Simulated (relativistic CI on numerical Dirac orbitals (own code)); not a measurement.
Radial parameters of Ts45+

Method of calculation: Dirac-Coulomb-Breit CI, orbitals from a KLI potential per configuration, QED by a radiative potential, unscaled Slater integrals (own radial code, finite nucleus).

Slater integrals F^k, G^k are unscaled and averaged over j, outside the closed core [Kr] 4d10 4f14; ζ comes from projecting the Hamiltonian with its Breit term on Σ l·s of the shell.

- 5s2 5p6 5d4: F^2(5d,5d) = 213870, F^4(5d,5d) = 148400, ζ(5d) = 169490 cm⁻¹; <r>(5d) = 0.4803, <r^2>(5d) = 0.2601 (bohr units).
- 5s2 5p6 5d3 5f: F^2(5d,5d) = 213850, F^4(5d,5d) = 148380, ζ(5d) = 169700, F^2(5d,5f) = 207630, F^4(5d,5f) = 142640, G^1(5d,5f) = 253310, G^3(5d,5f) = 164800, G^5(5d,5f) = 121520, ζ(5f) = 33083 cm⁻¹; <r>(5d) = 0.4804, <r^2>(5d) = 0.2601, <r>(5f) = 0.4954, <r^2>(5f) = 0.2786 (bohr units).
- 5s2 5p5 5d5: ζ(5p) = 1.8401e+06, F^2(5d,5d) = 213940, F^4(5d,5d) = 148450, F^2(5p,5d) = 219110, G^1(5p,5d) = 264260, G^3(5p,5d) = 169730, ζ(5d) = 170120 cm⁻¹; <r>(5p) = 0.4422, <r^2>(5p) = 0.2203, <r>(5d) = 0.4801, <r^2>(5d) = 0.2598 (bohr units).

Q: Give the Racah parameters of the d shell in 5s2 5p6 5d4.

A: B = F²/49 − 5F⁴/441 = 2682 cm⁻¹ and C = 35F⁴/441 = 11778 cm⁻¹.

Averages of the first 10 configurations, taken without configuration mixing, which lowers the lowest level and can move excited configurations by several eV; other configurations of the list can lie among them:

| Configuration | Parity | States | Average energy above the lowest level (eV) |
| --- | --- | --- | --- |
| 5s2 5p6 5d4 | even | 210 | 128.7 |
| 5s2 5p6 5d3 5f | odd | 1680 | 392.8 |
| 5s2 5p5 5d5 | odd | 1512 | 466.9 |
| 5s2 5p6 5d3 5g | even | 2160 | 635.1 |
| 5s2 5p6 5d3 6s | even | 240 | 469.5 |
| 5s 5p6 5d5 | even | 504 | 827.4 |
| 5s2 5p6 5d2 5f 6s | odd | 1260 | 734.9 |
| 5s2 5p6 5d3 6p | odd | 720 | 633.9 |
| 5s 5p6 5d4 5f | odd | 5880 | 1090.0 |
| 5s2 5p6 5d2 6s2 | even | 45 | 814.8 |

Time and hardware: the run behind this took 3 s of wall time on one thread of Arm Neoverse N1. The host was shared, so the time is rough.
